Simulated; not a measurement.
Values are calculated unless marked as measured or tabulated.
All-electron atom: Cf L in [Kr] 4d10 4f3.

Code: a radial shooting solver on a logarithmic mesh with Libxc functionals. Model: scalar-relativistic Kohn-Sham, SCAN, spin-polarised, spherical densities, finite nucleus; open shells are filled with parallel spins first (spin-orbit coupling, left out, can overturn this in heavy ions); meta-GGA in the generalised Kohn-Sham scheme; Fermi nuclear charge, rms radius 5.84 fm (estimated from 0.836 A^(1/3) + 0.57 fm).

Energy parts (hartree):
| part | energy |
|---|---|
| total | -31322.8434 |
| kinetic | 38181.1838 |
| electron-nucleus | -76037.3791 |
| Hartree | 6968.9600 |
| exchange-correlation | -435.6081 |

Orbitals (lengths in bohr, moments of r in powers of bohr; r(90%) holds 90 % of the orbital's charge):
| orbital | occ. | eigenvalue (hartree) | <1/r> | r(90%) |
|---|---|---|---|---|
| 1s down | 1 | -5068.577 | 138.0 | 0.0231 |
| 1s up | 1 | -5068.577 | 138.0 | 0.0231 |
| 2s up | 1 | -1040.895 | 32.61 | 0.0814 |
| 2s down | 1 | -1040.880 | 32.62 | 0.0814 |
| 2p up | 3 | -860.1271 | 26.22 | 0.0809 |
| 2p down | 3 | -860.1125 | 26.22 | 0.0809 |
| 3s up | 1 | -330.1129 | 12.01 | 0.196 |
| 3s down | 1 | -329.8680 | 12.03 | 0.196 |
| 3p up | 3 | -280.2588 | 10.25 | 0.208 |
| 3p down | 3 | -279.9760 | 10.26 | 0.208 |
| 3d up | 5 | -241.4762 | 9.413 | 0.195 |
| 3d down | 5 | -241.2444 | 9.422 | 0.195 |
| 4s up | 1 | -141.3379 | 5.543 | 0.391 |
| 4s down | 1 | -140.9677 | 5.532 | 0.392 |
| 4p up | 3 | -123.8469 | 4.881 | 0.420 |
| 4p down | 3 | -123.5125 | 4.871 | 0.421 |
| 4d up | 5 | -108.5191 | 4.495 | 0.431 |
| 4d down | 5 | -108.1679 | 4.484 | 0.431 |
| 4f up | 3 | -94.52430 | 4.216 | 0.407 |

The highest occupied level is 4f up at -2572.1 eV. The electron density at the nucleus is 1.147e+07 e/bohr^3 (large components only). Summed over all electrons, <r^2> = 2.398 bohr^2, which gives a Langevin (diamagnetic) susceptibility term of -1.9 x 10^-6 cm^3/mol.

Empty levels of this run are not shown, since the potential may be unsettled where no density lies.

The calculation behind this took 0.2 s of wall time on one thread (processor not recorded).
